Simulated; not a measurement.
Fl I, configuration [Rn] 5f14 6d9.5 7s2 7p2 6f0.5 (fractional occupations, a model configuration).

Calculated with a radial shooting solver on a logarithmic mesh with Libxc functionals: Dirac Kohn-Sham, PBE, spin-unpolarised, spherical densities, finite nucleus; open shells are shared between the two j in proportion to 2j + 1; Fermi nuclear charge, rms radius 6.1 fm (estimated from 0.836 A^(1/3) + 0.57 fm).

Energy parts (eV):
part                       energy
total                 -1353649.42
kinetic                1973300.08
electron-nucleus      -3785830.94
Hartree                 478727.53
exchange-correlation    -19846.09

Orbitals (lengths in bohr, moments of r in powers of bohr; <r^-3> diverges for s and p1/2; r(max) is where P^2 peaks; r(90%) holds 90 % of the orbital's charge):
| orbital | occ. | eigenvalue (eV) | r(max) | <r^2> | <r^-3> | r(90%) |
|---|---|---|---|---|---|---|
| 1s1/2 | 2 | -200925.1 | 0.005021 | 0.0001322 | - | 0.0182 |
| 2s1/2 | 2 | -41189.43 | 0.03342 | 0.001869 | - | 0.0631 |
| 2p1/2 | 2 | -40238.23 | 0.02144 | 0.001187 | - | 0.0528 |
| 2p3/2 | 4 | -28224.97 | 0.03385 | 0.002335 | 79450 | 0.0713 |
| 3s1/2 | 2 | -11085.69 | 0.09661 | 0.01242 | - | 0.154 |
| 3p1/2 | 2 | -10597.52 | 0.08752 | 0.01077 | - | 0.146 |
| 3p3/2 | 4 | -7684.402 | 0.1115 | 0.01675 | 21790 | 0.180 |
| 3d3/2 | 4 | -6897.862 | 0.08411 | 0.01222 | 3954 | 0.159 |
| 3d5/2 | 6 | -6412.021 | 0.08990 | 0.01373 | 2586 | 0.167 |
| 4s1/2 | 2 | -3198.356 | 0.2142 | 0.05586 | - | 0.319 |
| 4p1/2 | 2 | -2954.168 | 0.2081 | 0.05390 | - | 0.316 |
| 4p3/2 | 4 | -2119.491 | 0.2518 | 0.07780 | 6446 | 0.377 |
| 4d3/2 | 4 | -1735.418 | 0.2377 | 0.07358 | 1148 | 0.373 |
| 4d5/2 | 6 | -1603.370 | 0.2488 | 0.08029 | 722.6 | 0.389 |
| 4f5/2 | 6 | -1100.052 | 0.2028 | 0.06831 | 197.8 | 0.370 |
| 4f7/2 | 8 | -1060.978 | 0.2075 | 0.07123 | 178.4 | 0.377 |
| 5s1/2 | 2 | -848.4047 | 0.4259 | 0.2148 | - | 0.616 |
| 5p1/2 | 2 | -737.4523 | 0.4287 | 0.2215 | - | 0.629 |
| 5p3/2 | 4 | -495.6028 | 0.5100 | 0.3156 | 1861 | 0.750 |
| 5d3/2 | 4 | -332.8950 | 0.5255 | 0.3532 | 301.5 | 0.803 |
| 5d5/2 | 6 | -299.0908 | 0.5479 | 0.3856 | 185.6 | 0.840 |
| 6s1/2 | 2 | -165.6522 | 0.8380 | 0.8739 | - | 1.24 |
| 6p1/2 | 2 | -124.4984 | 0.8755 | 0.9865 | - | 1.33 |
| 5f5/2 | 6 | -106.1252 | 0.5840 | 0.5147 | 38.58 | 0.999 |
| 5f7/2 | 8 | -98.7525 | 0.5960 | 0.5394 | 34.19 | 1.02 |
| 6p3/2 | 4 | -71.8274 | 1.066 | 1.516 | 378.9 | 1.66 |
| 6d3/2 | 3.8 | -24.1767 | 1.253 | 2.473 | 41.16 | 2.17 |
| 6d5/2 | 5.7 | -19.7480 | 1.326 | 2.853 | 23.63 | 2.35 |
| 7s1/2 | 2 | -19.1770 | 1.875 | 5.106 | - | 3.07 |
| 7p1/2 | 0.666667 | -10.1265 | 2.161 | 7.534 | - | 3.80 |
| 7p3/2 | 1.33333 | -5.2100 | 2.912 | 14.41 | 29.79 | 5.31 |
| 6f5/2 | 0.214286 | -0.2827 | 26.75 | 761.6 | 0.00008917 | 35.4 |
| 6f7/2 | 0.285714 | -0.2827 | 26.75 | 761.6 | 0.00008889 | 35.4 |

The highest occupied level is 6f7/2 at -0.283 eV. Summed over all electrons, <r^2> = 466.5 bohr^2, which gives a Langevin (diamagnetic) susceptibility term of -369 x 10^-6 cm^3/mol.

Cost: the calculation behind this took 0.64 s on one thread (processor not recorded).
